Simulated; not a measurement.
Values are calculated unless marked as measured or tabulated.
The mean radii <r> (bohr) of the occupied orbitals of an atom or ion are listed with their occupations. Code: a radial shooting solver on a logarithmic mesh with Libxc functionals. Model: Dirac Kohn-Sham, relativistic LDA (MacDonald-Vosko exchange, VWN5 correlation), spin-unpolarised, spherical densities, finite nucleus; Fermi nuclear charge, rms radius of each element as measured or else 0.836 A^(1/3) + 0.57 fm.

orbital  occ.      <r>
1s1/2       2  0.01461
2s1/2       2  0.05893
2p1/2       2  0.04769

Name the element and its charge. Open shells, if any, fill j = l - 1/2 first.

Answer. Z = 88, radium, charge +82: Ra82+ in [He] 2s2 2p2. The 1s radius gives Z: for a bare nucleus <r> = (2 gamma + 1)/(2Z) with gamma = sqrt(1 - (Z/c)^2), 0.01439 bohr for Z = 88, and screening makes it slightly larger (0.01461 here). The occupations add up to 6, and the charge is Z minus that.

Cost: the run behind this took 0.06 s (wall time) on one thread (processor not recorded).
